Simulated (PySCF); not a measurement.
Species: C3H6BBr.
Cartesian coordinates in Å at the PBE0-D3(BJ)/def2-SVP level; atoms count from 1:
```xyz
11
C3H6BBr angstrom
C      1.208    0.279    0.039
C      0.087   -0.392    0.306
C     -1.093   -0.489   -0.604
B     -2.486   -0.001   -0.097
Br    -2.844    0.368    1.740
H      1.349    0.813   -0.907
H      2.028    0.323    0.760
H     -0.006   -0.905    1.270
H     -0.895   -0.023   -1.586
H     -1.302   -1.554   -0.854
H     -3.423    0.120   -0.847
```

The calculation used core-valence-separated Tamm–Dancoff BHandHLYP/aug-pcX-1 (pcseg-1 on H, def2-SVPD on Br) in PySCF, non-relativistic, gas phase, PBE0-D3(BJ)/def2-SVP geometry. The energies are unshifted.

The lowest roots of each edge with f over 0.003 (five at most, numbered afresh; weaker and dark ones are left out), with transition dipoles (au) in the frame of the coordinates:

```
root  edge  E (eV)       f       μx       μy       μz
   1     C  282.66  0.0564  -0.0360   0.0744   0.0362
   2     C  282.78  0.0657  -0.0385   0.0801   0.0398
   3     C  285.33  0.0133   0.0081   0.0303   0.0303
   4     C  285.59  0.0083   0.0305   0.0148  -0.0058
   5     C  285.79  0.0063  -0.0011  -0.0093   0.0286
   6     B  186.74  0.0940  -0.0351  -0.1374   0.0207
   7     B  191.55  0.0530  -0.0131   0.0182   0.1039
   8     B  192.23  0.0083   0.0407  -0.0079   0.0062
   9     B  192.90  0.0054  -0.0198   0.0192   0.0195
  10     B  192.97  0.0085   0.0146  -0.0142   0.0373
```

Question: Molecules are fixed in this frame and the field points along (1, 0, −1)/√2. What effective strengths 3 f cos²θ do the roots have (θ between field and μ)?

Answer: root 1 (C1): 0.054, root 2 (C2): 0.064, root 3 (C3): 0.005, root 4 (C1): 0.014, root 5 (C3): 0.009, root 6 (B4): 0.021, root 7 (B4): 0.096, root 8 (B4): 0.008, root 9 (B4): 0.011, root 10 (B4): 0.004. Root 7 is the strongest. Averaged over all orientations cos²θ is 1/3, which gives f back.

 The BHandHLYP/aug-pcX-1 (pcseg-1 on H, def2-SVPD on Br) calculation is non-relativistic and has no spin–orbit coupling, an omission that weighs most on bromine.

One conformer stands for the species.

Run time: the PySCF run behind this (11 atoms in its input) took 14 s of wall time on one thread of Arm Neoverse V1, with a peak memory of 0.78 GiB. The host was shared with other jobs.
